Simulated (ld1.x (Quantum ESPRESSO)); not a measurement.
# actinium (Ac): what ld1.x (Quantum ESPRESSO) 7.5 does with a changed input

Command:

```bash
ld1.x < Ac.in > Ac.out
```

Input:

```
&input
   title='Ac', zed=89., rel=1, dft='PBE', iswitch=3,
   config='[Xe] 5f-2 6d1 7s2 7p0',
   nld=4, rlderiv=3.70, eminld=-5.0, emaxld=5.0, deld=0.02
 /
 &inputp
   pseudotype=3, lpaw=.true., tm=.true., lloc=-2, rcloc=3.30,
   nlcc=.true., new_core_ps=.true.,
   which_augfun='PSQ', rmatch_augfun_nc=.true.,
   file_pseudopw='Ac.UPF', file_wfcaegen='ae.wfc', file_wfcncgen='nc.wfc', file_beta='beta', file_chi='chi', file_wfcusgen='us.wfc'
 /
7
6S  1  0   2.00   0.00  2.60  2.75  0.0
7S  2  0   2.00   0.00  2.60  2.75  0.0
6P  2  1   6.00   0.00  2.85  3.40  0.0
7P  3  1   0.00   0.00  2.85  3.40  0.0
6D  3  2   1.00   0.00  1.95  2.65  0.0
6D  3  2   0.00   4.15  1.95  2.65  0.0
5F  4  3  -2.00  -0.20  2.05  2.75  0.0
 &test
   configts(1)='6s2 6p6 6d1 7s2 7p0'
 /
```

Output:

```
Program LD1 v.7.5

     !!!!!!!!!!!!!!!!!!! WARNING !!!!!!!!!!!!!!!!!!!!!!!
     Message from routine ld1_readin:
     US requires at least two energies per channel 5F
     !!!!!!!!!!!!!!!!!!!!!!!!!!!!!!!!!!!!!!!!!!!!!!!!!!!

 %%%%%%%%%%%%%%%%%%%%%%%%%%%%%%%%%%%%%%%%%%%%%%%%%%%%%%%%%%%%%%%%%%%%%%%%%%%%%%
     Error in routine ld1_setup (1):
     all electron wfc corresponding to pseudo-state 6S not found
 %%%%%%%%%%%%%%%%%%%%%%%%%%%%%%%%%%%%%%%%%%%%%%%%%%%%%%%%%%%%%%%%%%%%%%%%%%%%%%

     stopping ...
```

Task: This input was made by a single change from one that runs to its end. What was changed?

Result: The change: core typed as [Xe] in place of [Rn]. The program refuses the input: "ld1_setup: all electron wfc corresponding to pseudo-state 6S not found". Messages: US requires at least two energies per channel 5F.
